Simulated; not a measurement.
The numbers below are computed, except where a source is named.
Species: Th V. Configuration: [Rn] (the NIST ground configuration). Level of theory: Dirac Kohn-Sham, BLYP, spin-unpolarised, spherical densities, point nucleus (a radial shooting solver on a logarithmic mesh with Libxc functionals).

Normalised radial functions P(r) = r R(r) (large component), r in bohr:

r,5p1/2,5p3/2,5d5/2
0.002086,0.0455,0.0103,0.0001
0.003265,0.0723,0.0228,0.0004
0.005069,0.1155,0.0482,0.0013
0.007871,0.1834,0.0969,0.0043
0.01222,0.2784,0.1805,0.0138
0.01898,0.3768,0.2954,0.0411
0.02946,0.3921,0.3831,0.1098
0.04575,0.1722,0.2902,0.2475
0.0716,-0.3176,-0.1270,0.4234
0.1112,-0.5470,-0.5279,0.4060
0.1726,0.1476,-0.1096,-0.0861
0.268,0.8081,0.7351,-0.6450
0.4162,-0.2449,0.1205,-0.1914
0.6462,-1.3957,-1.2183,0.9350
1.003,-0.8494,-1.0120,1.1054
1.57,-0.1401,-0.2283,0.4337
2.438,-0.0052,-0.0129,0.0586
3.786,0.0000,-0.0001,0.0018
5.879,0.0000,0.0000,0.0000

5p1/2: eigenvalue -257.58 eV, 3 radial nodes at r = 0.0545, 0.162, 0.389 bohr, <r> = 0.728 bohr, 90 % of the charge inside 1.04 bohr. 5p3/2: eigenvalue -211.00 eV, 3 radial nodes at r = 0.0642, 0.182, 0.431 bohr, <r> = 0.807 bohr, 90 % of the charge inside 1.15 bohr. 5d5/2: eigenvalue -120.42 eV, 2 radial nodes at r = 0.163, 0.449 bohr, <r> = 0.941 bohr, 90 % of the charge inside 1.37 bohr.

Run time: the calculation behind this took 0.32 s of wall time on one thread (processor not recorded).
